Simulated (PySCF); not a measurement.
Isomers of C3H11ClSi3, mass 165.986 u with the commonest isotopes. Level of theory: B3LYP/def2-SVPD in PySCF (dipole) on a GFN2-xTB geometry, gas phase. One conformer each, none proved a minimum here; rigid rotors.

Question: Order these by rotational constant B, smallest first.
A. `[SiH3:1][C@@H:2]1[CH2:3][CH2:4][Si@@H:5]1[SiH2:6][Cl:7]` with C4–Si5–Si6–Cl7 174°, Si1–C2–C3–C4 -109°, C2–C3–C4–Si5 -13°, C3–C4–Si5–Si6 129°, Si1–C2–Si5–C4 107°
B. `[Cl:1][CH2:2][SiH:3]1[SiH2:4][CH2:5][CH2:6][SiH2:7]1` with Cl1–C2–Si3–Si4 -50°, C2–Si3–Si4–C5 108°, Si3–Si4–C5–C6 38°, Si4–C5–C6–Si7 -56°, C5–C6–Si7–Si3 41°
C. `[SiH3:1][CH2:2][C@@H:3]1[CH2:4][Si@@H:5]([Cl:6])[SiH2:7]1` with Si1–C2–C3–C4 -174°, C2–C3–C4–Si5 -140°, C3–C4–Si5–Cl6 -105°, C4–Si5–Si7–C3 -9°, C2–C3–Si7–Si5 135°
D. `[Cl:1][CH:2]1[SiH2:3][CH2:4][SiH2:5][CH2:6][SiH2:7]1` with Cl1–C2–Si3–C4 67°, C2–Si3–C4–Si5 53°, Si3–C4–Si5–C6 -56°, C4–Si5–C6–Si7 56°

Answer: C (506.7 MHz), A (673.0 MHz), B (895.5 MHz), D (1062 MHz).

Question: Order these by rotational constant C, smallest first.
A. `[Cl:1][CH:2]1[SiH2:3][CH2:4][SiH2:5][CH2:6][SiH2:7]1` with Cl1–C2–Si3–C4 67°, C2–Si3–C4–Si5 53°, Si3–C4–Si5–C6 -56°, C4–Si5–C6–Si7 56°
B. `[SiH3:1][CH2:2][C@@H:3]1[CH2:4][Si@@H:5]([Cl:6])[SiH2:7]1` with Si1–C2–C3–C4 -174°, C2–C3–C4–Si5 -140°, C3–C4–Si5–Cl6 -105°, C4–Si5–Si7–C3 -9°, C2–C3–Si7–Si5 135°
C. `[Cl:1][CH2:2][SiH:3]1[SiH2:4][CH2:5][CH2:6][SiH2:7]1` with Cl1–C2–Si3–Si4 -50°, C2–Si3–Si4–C5 108°, Si3–Si4–C5–C6 38°, Si4–C5–C6–Si7 -56°, C5–C6–Si7–Si3 41°
D. `[SiH3:1][C@@H:2]1[CH2:3][CH2:4][Si@@H:5]1[SiH2:6][Cl:7]` with C4–Si5–Si6–Cl7 174°, Si1–C2–C3–C4 -109°, C2–C3–C4–Si5 -13°, C3–C4–Si5–Si6 129°, Si1–C2–Si5–C4 107°

Answer: B (483.9 MHz), D (556.6 MHz), C (773.3 MHz), A (815.8 MHz).

Question: Order these by out-of-plane moment Σ m c² = (Ia + Ib − Ic)/2, smallest first.
A. `[SiH3:1][C@@H:2]1[CH2:3][CH2:4][Si@@H:5]1[SiH2:6][Cl:7]` with C4–Si5–Si6–Cl7 174°, Si1–C2–C3–C4 -109°, C2–C3–C4–Si5 -13°, C3–C4–Si5–Si6 129°, Si1–C2–Si5–C4 107°
B. `[Cl:1][CH2:2][SiH:3]1[SiH2:4][CH2:5][CH2:6][SiH2:7]1` with Cl1–C2–Si3–Si4 -50°, C2–Si3–Si4–C5 108°, Si3–Si4–C5–C6 38°, Si4–C5–C6–Si7 -56°, C5–C6–Si7–Si3 41°
C. `[SiH3:1][CH2:2][C@@H:3]1[CH2:4][Si@@H:5]([Cl:6])[SiH2:7]1` with Si1–C2–C3–C4 -174°, C2–C3–C4–Si5 -140°, C3–C4–Si5–Cl6 -105°, C4–Si5–Si7–C3 -9°, C2–C3–Si7–Si5 135°
D. `[Cl:1][CH:2]1[SiH2:3][CH2:4][SiH2:5][CH2:6][SiH2:7]1` with Cl1–C2–Si3–C4 67°, C2–Si3–C4–Si5 53°, Si3–C4–Si5–C6 -56°, C4–Si5–C6–Si7 56°

Answer: C (58.41 u·Å²), A (59.22 u·Å²), D (100.04 u·Å²), B (123.30 u·Å²).

```
                           SMILES  point group  Ia (u·Å²)  Ib (u·Å²)  Ic (u·Å²)      κ  μa (D)  μb (D)  μc (D)
        ClC1[SiH2]C[SiH2]C[SiH2]1           Cs     343.84     475.75     619.53  -0.25    0.93    0.00    0.53
  [SiH3][C@@H]1CC[Si@@H]1[SiH2]Cl           C1     275.40     750.98     907.94  -0.82    1.58    1.05    0.30
[SiH3]C[C@@H]1C[Si@@H](Cl)[SiH2]1           C1     163.80     997.46    1044.45  -0.98    1.10    0.50    0.87
         ClC[SiH]1[SiH2]CC[SiH2]1           C1     335.78     564.38     653.57  -0.67    0.58    0.17    1.05
```

Timing: 4 timed runs behind this (TDDFT B3LYP/def2-SVPD; inputs of 18 atoms) needed 59 s to 1.7 min of wall time each, on one thread of Arm Neoverse N1 or Arm Neoverse V1. The hosts were shared with other jobs.
